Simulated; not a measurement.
Family: Si29H36 with surface Si-H replaced by Si-CH3. Gas-phase values, no solvent. Each species was relaxed from one start; no search for lower structures was made at this level.

The numbers are results of PBE-D3(BJ)/def2-SVP, not measurements. All candidates: neutral, multiplicity 1.

The dipole moment comes out as 0.00 D and the HOMO is -6.21 eV. The LUMO is -2.43 eV.

Q: Identify which member has these values.
(A) Si29H32(CH3)4 nanodot, groups spread as far apart as possible
(B) Si29H36 nanodot
(C) Si29H30(CH3)6 nanodot, groups spread as far apart as possible
(D) Si29H35(CH3)1 nanodot, groups spread as far apart as possible

A: B, Si29H36 nanodot. The others give Si29H35(CH3)1 nanodot, groups spread as far apart as possible: 1.05 D, -6.14 eV, -2.38 eV; Si29H32(CH3)4 nanodot, groups spread as far apart as possible: 0.00 D, -6.01 eV, -2.28 eV; Si29H30(CH3)6 nanodot, groups spread as far apart as possible: 1.26 D, -5.92 eV, -2.21 eV
